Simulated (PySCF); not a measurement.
PySCF input:

```python
from pyscf import gto, scf, dft

mol = gto.M(
    atom='''
    C    -0.47162423    0.09897286    0.04953549
    N     0.72987879   -0.15316896   -0.07666040
    H    -1.32838249   -0.67059574    0.14103533
    H    -0.95102367    1.14894128    0.09837455
    ''',
    basis='def2-tzvpd',
    charge=-1,
    spin=0,
    verbose=4,
)

mf = dft.RKS(mol, xc='mn15').density_fit(auxbasis='def2-universal-jkfit')
mf.grids.level = 4
mf.conv_tol = 1e-9
mf.max_cycle = 100
mf.max_memory = 1500
mf.kernel()
if not mf.converged:
    mf = mf.newton()
    mf.kernel(mf.make_rdm1())
mf.analyze()
```

### Question
What final total energy does it print?

### Answer
-93.91352 Eh (MN15/def2-TZVPD).
